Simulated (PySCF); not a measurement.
Species: In(THF)Cl3, C₄H₈Cl₃InO.
SMILES: `[Cl][In]([Cl])([Cl])<-[O]1CCCC1`

The closed-shell ground state was solved at several levels (PySCF, density fitting, gas phase). Isolated species at its PBE0-D3(BJ)/def2-SVP geometry (one conformer only). Atoms past krypton carry effective core potentials; spin–orbit coupling is left out.

```
                             level  basis functions  total energy (Eh)  HOMO (eV)  LUMO (eV)  gap (eV)  dipole (D)
wB97X-D/pcSseg-1 (def2-TZVP on In)              247         -1803.2787     -10.75      -0.40     10.35        5.74
   PBE0/pcSseg-1 (def2-TZVP on In)              247         -1802.5747      -8.82      -2.06      6.76        5.63
```

(1) What might wB97X-D/def2-SVPD (280 basis functions) give for the same quantities?

(2) Over all these levels, which gives the widest orbital gap and which the narrowest?

(3) How far do the dipole and the HOMO energy spread over the levels?

Answers

(1) Total energy -1802.7791 Eh, HOMO -10.70 eV, LUMO -0.51 eV, gap 10.19 eV, dipole 5.64 D.

(2) wB97X-D/pcSseg-1 (def2-TZVP on In) (range-separated hybrid) has the widest, 10.35 eV, and PBE0/pcSseg-1 (def2-TZVP on In) (global hybrid, 25 % exact exchange) the narrowest, 6.76 eV. The two share the basis. From the narrowest to the widest the HOMO moves by -1.93 eV and the LUMO by +1.66 eV.

(3) The dipole runs from 5.63 to 5.74 D (mean 5.67 D) and the HOMO from -10.75 to -8.82 eV.

The pairwise dispersion term of wB97X-D wasn't added to the energies; at a given geometry it leaves orbitals and properties as they are.

Wall time of the runs with 17 atoms in the input: PBE0/pcSseg-1 In:def2-TZVP NMR shielding, 72 s; wB97X-D/pcSseg-1 In:def2-TZVP NMR shielding, 85 s; TDDFT wB97X-D/def2-SVPD, 2.3 min. They ran on one thread of Arm Neoverse V2. This isn't a like-for-like benchmark. The hosts were shared, so the times are rough.
